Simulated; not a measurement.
Results of a calculation; reference values are marked as such.
Rn12+, configuration [Xe] 4f14 5d6 (the NIST ground configuration). Code: a radial shooting solver on a logarithmic mesh with Libxc functionals. Model: non-relativistic Kohn-Sham, LB94 model potential, spin-polarised, spherical densities, point nucleus; open shells are filled with parallel spins first (spin-orbit coupling, left out, can overturn this in heavy ions); relativity is left out, which matters for an element this heavy.

Normalised radial functions P(r) = r R(r), r in bohr:

```
   r/bohr * 5s down, o 5p up (the largest magnitude, 1.3, reaches the edge; | marks zero, & curves that meet)
 0.002114                             o *
  0.00282                             o  *
 0.003731                             o   *
 0.004976                             |o  *
 0.006637                             |o   *
 0.008852                             | o  *
  0.01171                             |  o *
  0.01562                             |  *o
  0.02083                             |*    o
  0.02779                          *  |      o
  0.03677                       *     |       o
  0.04904                     *       |     o
  0.06541                       *     | o
  0.08724                        o    |*
   0.1154                   o         |        *
    0.154                    o        |          *
   0.2053                             * o
   0.2739                *            |            o
   0.3624               *             |             o
   0.4833                           o |  *
   0.6446        o                    |                      *
   0.8597  o                          |                          *
    1.138          o                  |                *
    1.517                      o      |     *
    2.024                            o|*
    2.699                             &
    3.571                             &
    4.763                             &
```

5s down: eigenvalue -361.81 eV, 4 radial nodes at r = 0.0223, 0.0830, 0.207, 0.466 bohr, <r> = 0.833 bohr, 90 % of the charge inside 1.17 bohr. 5p up: eigenvalue -320.90 eV, 3 radial nodes at r = 0.0709, 0.198, 0.471 bohr, <r> = 0.875 bohr, 90 % of the charge inside 1.24 bohr.

Run time: the run behind this needed 0.28 s (wall time) on one thread (processor not recorded).
